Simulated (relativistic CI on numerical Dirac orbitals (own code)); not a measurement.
**Level scheme of Ac³⁷⁺**

Method of calculation: Dirac-Coulomb-Breit CI, separate exchange-only KLI orbitals for each configuration, model QED (radiative potential, 1s self-energy scaled to tabulated hydrogen-like ionisation energies), unscaled Slater integrals (own radial code, finite nucleus).

CI space (outside the closed core [Ar] 3d10 4p6 4d10): 4s2.4f6, 4s2.4f5.5s, 4s2.4f5.5p, 4s.4f7, 4s2.4f5.6s. Levels of other configurations are missing.

The lowest level is 4s2.4f6 5D_0, with 43 % of that term; Hund's rules for 4s2.4f6 give 7F with J = 0, of which the calculation keeps J, while another term leads.

```
No.  Configuration  Term   J   E (eV)   %  Next component (%)  Landé g
  1        4s2.4f6    5D   0   0.0000  43               35 3P         
  2        4s2.4f6    5D   1   6.8171  49               38 7F    1.494
  3        4s2.4f6    7F   2  11.2732  53               29 5D    1.407
  4        4s2.4f6    7F   3  13.9814  52               13 5D    1.352
  5        4s2.4f6    3H   6  14.1881  19               19 5G    1.108
  6        4s2.4f6    7F   4  15.8093  46               16 5G    1.321
  7        4s2.4f6    7F   5  16.6210  34               24 5G    1.279
  8        4s2.4f6    7F   0  16.6797  61               26 3P         
  9        4s2.4f6    7F   6  20.2169  27               24 5L    1.105
 10        4s2.4f6    3F   2  20.5952  29               15 5G    0.971
 11        4s2.4f6    7F   1  21.4422  40               23 3P    1.311
 12        4s2.4f6    3G   3  21.9303  27               21 7F    0.991
 13        4s2.4f6    7F   4  23.3882  25               24 3H    1.021
 14        4s2.4f6    5L   7  23.5046  38               25 3K    1.020
 15        4s2.4f6    7F   5  23.6714  27               23 3I    1.039
 16        4s2.4f6    5D   2  24.7890  41               20 5F    1.211
 17        4s2.4f6    3M  10  25.6086  34               22 5L    1.060
 18        4s2.4f6    5L   8  26.0262  34               19 3K    1.040
 19        4s2.4f6    3H   5  26.0370  17               16 5H    1.066
 20        4s2.4f6    5D   3  26.4729  21               20 5G    1.092
 21        4s2.4f6    5H   4  26.7114  28               21 5G    1.056
 22        4s2.4f6    5L   6  26.8732  20               19 7F    1.091
 23        4s2.4f6    5G   2  27.4281  33               17 3P    1.104
 24        4s2.4f6    5L   9  27.6590  37               26 3M    1.068
 25        4s2.4f6    5H   4  28.6420  22               18 3G    1.003
 26        4s2.4f6    5G   3  28.9047  20               19 5D    1.121
 27        4s2.4f6    5I   5  29.1351  25               22 3H    1.060
 28        4s2.4f6    5K   6  29.3080  25               20 3H    1.056
 29        4s2.4f6    5I   7  29.3536  23               19 5L    1.079
 30        4s2.4f6    5D   0  30.0090  66               13 1S         
 31        4s2.4f6    5K   8  30.4005  26               21 3L    1.040
 32        4s2.4f6    5I   6  30.4261  23               18 3I    1.057
 33        4s2.4f6    3G   4  30.5665  21               21 3H    1.023
 34        4s2.4f6    5G   3  31.0805  30               15 3G    1.033
 35        4s2.4f6    5K   5  31.2121  30               19 5H    1.017
 36        4s2.4f6    5K   7  31.7534  23               19 5H    1.080
 37        4s2.4f6    5F   1  31.7684  39               27 3D    0.673
 38        4s2.4f6    3H   6  32.2200  22               21 3I    1.087
 39        4s2.4f6    5G   2  32.4896  46               18 3F    0.815
 40        4s2.4f6    3F   4  32.6633  29               20 5I    1.106
 41        4s2.4f6    5I   8  32.7261  37               28 3K    1.131
 42        4s2.4f6    5G   2  33.4390  25               16 5F    1.035
 43        4s2.4f6    3O  10  33.6844  41               41 5L    1.045
 44        4s2.4f6    5H   3  33.7511  23               19 3F    1.051
 45        4s2.4f6    3H   5  34.2966  35               15 5H    1.063
```

Energies count from the lowest computed level.

The mean weight of the leading LS term, summed over parents, in these 45 levels is 33 %, and that of the leading jj configuration (from the same eigenvectors) 67 %, so jj coupling describes them better and the LS labels are nominal.

At this charge energies of transitions that change n are usually good to better than 1 %, and those within a shell (Δn = 0) to a few per cent. Terms inside the open d or f shell come out 10 to 20 % too wide with unscaled integrals.

LS names give the leading component of a level, which can be under half, so a name can repeat, a term be missing and a line seem to break the LS rules.

Timing: the calculation behind this needed 1.2 s (wall time) on one thread (processor not recorded).
